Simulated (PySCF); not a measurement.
# Nuclear repulsion and electron count by hand

System: HFSi, charge +1, doublet, at a GFN2-xTB geometry (a state made from the parent by changing its charge; the spin is typed, not shown lowest). Level: PySCF with HF/def2-SVPD. Sums are taken with unrounded values, so a last digit can differ.

Coordinates (Å):

```
atom         x         y         z
----  --------  --------  --------
Si1   -0.27092  -0.35673   0.33708
H2    -1.03666  -1.36505  -0.39613
F3     0.53661   0.70658  -0.48034
```

Work out the nuclear repulsion energy and the numbers of alpha and beta electrons.

In atomic units each pair adds Z_i Z_j / r_ij, with r in bohr (1 bohr = 0.529177 Å).
| pair | r (Å) | r (bohr) | Z_i Z_j | term (Eh) |
|---|---|---|---|---|
| Si1-H2 | 1.4631 | 2.7649 | 14 | 5.0635 |
| Si1-F3 | 1.5655 | 2.9584 | 126 | 42.5901 |
| H2-F3 | 2.6027 | 4.9183 | 9 | 1.8299 |
The sum is 49.4835 Eh; PySCF gives 49.4835 Eh. The atomic numbers add up to 24, so at charge +1 there are 23 electrons; multiplicity 2 means 1 unpaired, so 12 alpha and 11 beta.
